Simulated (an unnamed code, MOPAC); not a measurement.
(ClSiO1.5)8 cube, neutral singlet in the gas phase. The multiplicity was assumed; other spin states weren't computed. The geometry has Oh symmetry (within 0.05 Å) and had no frequency check at the DFT level, so a distortion to lower symmetry isn't ruled out.

Cartesian coordinates (Å):
```xyz
28

Si     2.2438     0.0000     1.5866
Si     0.0000     2.2438     1.5866
Si    -2.2438     0.0000     1.5866
Si     0.0000    -2.2438     1.5866
Si     2.2438     0.0000    -1.5866
Si     0.0000     2.2438    -1.5866
Si    -2.2438     0.0000    -1.5866
Si     0.0000    -2.2438    -1.5866
O      1.3498     1.3498     1.9089
O      1.3498    -1.3498     1.9089
O      2.6995     0.0000     0.0000
O     -1.3498     1.3498     1.9089
O      0.0000     2.6995     0.0000
O     -1.3498    -1.3498     1.9089
O     -2.6995     0.0000     0.0000
O      0.0000    -2.6995     0.0000
O      1.3498     1.3498    -1.9089
O      1.3498    -1.3498    -1.9089
O     -1.3498     1.3498    -1.9089
O     -1.3498    -1.3498    -1.9089
Cl     3.9036     0.0000     2.7603
Cl     0.0000     3.9036     2.7603
Cl    -3.9036     0.0000     2.7603
Cl     0.0000    -3.9036     2.7603
Cl     3.9036     0.0000    -2.7603
Cl     0.0000     3.9036    -2.7603
Cl    -3.9036     0.0000    -2.7603
Cl     0.0000    -3.9036    -2.7603
```
Charge 0, spin multiplicity 1.

All levels are single points at this geometry (PBE-D3(BJ)/def2-SVP); Pople sets use spherical d functions. Orbital energies aren't observables, and empty levels follow the basis.

```tsv
level	HOMO (eV)	LUMO (eV)	gap (eV)	dipole (D)	vertical IE, Delta-SCF (eV)
PBE-D3(BJ)/def2-SVP in the unnamed code	-8.01	-1.75	6.26	0.00	9.60
PBE0-D3(BJ)/def2-SVP in the unnamed code	-9.64	-0.88	8.76	0.00	10.79
AM1 in MOPAC	-12.63	-1.16	11.47	0.00	–
PM3 in MOPAC	-9.61	0.01	9.62	0.00	–
PM6 in MOPAC	-11.21	-1.84	9.37	0.00	–
PM7 in MOPAC	-11.36	-1.24	10.12	0.00	–
```

The unnamed code is an electronic-structure program.
